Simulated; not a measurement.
The gradient vanishes at this geometry of CH8Si3.

```xyz
12

C      0.7432     0.4641     1.0690
Si     0.8937    -1.1682     0.0755
Si    -0.9217    -0.5755    -1.3258
Si    -0.7360     1.2667     0.1514
H      1.6549     1.0761     1.0103
H      0.5308     0.2888     2.1336
H      2.2221    -1.3079    -0.6071
H      0.6851    -2.3843     0.9286
H     -0.6176    -0.3270    -2.7715
H     -2.1626    -1.4091    -1.2276
H     -0.3776     2.5764    -0.4861
H     -1.9144     1.5000     1.0497
```
Charge 0, spin multiplicity 1.

**Question.** Minimum or saddle, according to PBE/def2-TZVP, restricted?

**Answer.** First-order saddle, 83i cm⁻¹. Vibrational wavenumbers (cm⁻¹): 83i, 265, 293, 302, 383, 417, 431, 525, 564, 567, 619, 652 (the lowest ones). The lowest imaginary mode moves mainly H6, H5, H7, H12, H11. Stepping along it and relaxing lowers the energy by 1.03 kcal/mol: the bonds are kept (that point against this one: another conformation, Si–C–Si–Si torsions 25° against 0°), and the point group is then Cs (minimum).
